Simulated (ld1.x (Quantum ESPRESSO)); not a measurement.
**Transferability test, PAW potential for tantalum**

* Element: Ta
* Generator: ld1.x (Quantum ESPRESSO) 7.5
* Type: PAW
* Functional: PBEsol
* Relativity: scalar-relativistic
* Frozen core: [Kr] 4d10 4f14
* Valence charge: 13
* Reference configuration: 5s2 5p6 5d3 6s1.75 6p0.25
* Partial waves: 5s (bound): rcut 1.85, rcutus 2.15 bohr; 6s (bound): rcut 1.85, rcutus 2.15 bohr; 5p (bound): rcut 2.00, rcutus 2.40 bohr; 6p (bound): rcut 2.00, rcutus 2.40 bohr; 5d (bound): rcut 2.40, rcutus 2.80 bohr; 5d channel at 0.75 Ry: rcut 2.40, rcutus 2.80 bohr
* Local potential: all-electron potential smoothed inside 2.05 bohr (lloc = -1)
* Core correction: Bessel-smoothed model core, default radius (core density twice the valence density)
* Augmentation charge: PSQ, radius 1.85 bohr

Energies are relative to the spin-unpolarised reference configuration 5s2 5p6 5d3 6s1.75 6p0.25; without spin polarisation the order of configurations can differ from experiment. Not all tests gave a result: test run stopped at test 4 of 7 (negative rho).

Its overlap operator is not positive definite in a basis up to 400 Ry (lowest eigenvalue p -2.92, d -1.15), so the file is unfit for use: the generalised eigenproblem breaks down once the basis is large enough, and its test numbers describe a broken file.

```csv
valence configuration,charge,ΔE all-electron (eV),error AE − PS (meV)
5s2 5p6 5d3 6s2 6p0,0,-1.033,+0.6
5s2 5p6 5d3 6s1 6p0,+1,7.472,+7.2
5s2 5p6 5d3 6s0 6p0,+2,22.448,+73
```

The ghost test of this file was not conclusive.

The run behind this took 2.3 s of wall time on one thread (processor not recorded).
